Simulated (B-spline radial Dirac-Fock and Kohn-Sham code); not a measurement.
**The Bi-like isoelectronic sequence (83 electrons), Z = 83 to 91**

These are calculated numbers from a radial finite-basis atomic code; the model is ΔSCF Dirac-Fock with Breit, self-energy and vacuum polarisation, finite nucleus, configuration average. Binding energies in eV, tabulated ground configurations ([Xe] 4f14 5d10 6s2 6p3 throughout). Correlation energy is missing from these numbers.

```tsv
ion	3d5/2	4s	4f5/2	5s	outermost level	NIST ionisation energy
Bi	2589.0	953.9	169.1	176.0	7.35 (6p)	7.285516
Po⁺	2697.8	1012.2	200.2	200.3	16.45 (6p)	19.3 ± 1.7
At²⁺	2810.4	1073.8	233.8	226.9	27.08 (6p)	26.58 ± 0.05
Rn³⁺	2926.7	1138.5	269.9	255.4	39.04 (6p)	36.9 ± 1.7
Fr⁴⁺	3046.4	1206.2	308.1	285.8	52.22 (6p)	50 ± 1.9
Ra⁵⁺	3169.6	1276.9	348.5	318.0	66.54 (6p)	64 ± 2
Ac⁶⁺	?	?	?	?	?	?
Th⁷⁺	3425.7	1426.9	435.4	387.5	98.41 (6p)	95 ± 2.1
Pa⁸⁺	3558.6	1506.3	481.8	424.7	115.9 (6p)	111 ± 2.2
```

Problem. Fill in the row of Ac⁶⁺.

Solution. 3d5/2 3296.0, 4s 1350.5, 4f5/2 391.0, 5s 351.9, outermost 81.95 (6p), NIST 79 ± 2 eV.

NIST's values are for the lowest levels; a dash marks a value that is missing or belongs to another shell. Their kind here: measured, semi-empirical, theoretical. Where a p, d or f shell is open in either ion the computed value averages over both j values and all terms, while the table refers to the lowest levels; that difference holds spin-orbit splitting (largest in heavy or highly charged ions), term energies where several electrons share open shells, and correlation, and it can reach 10 % or more.
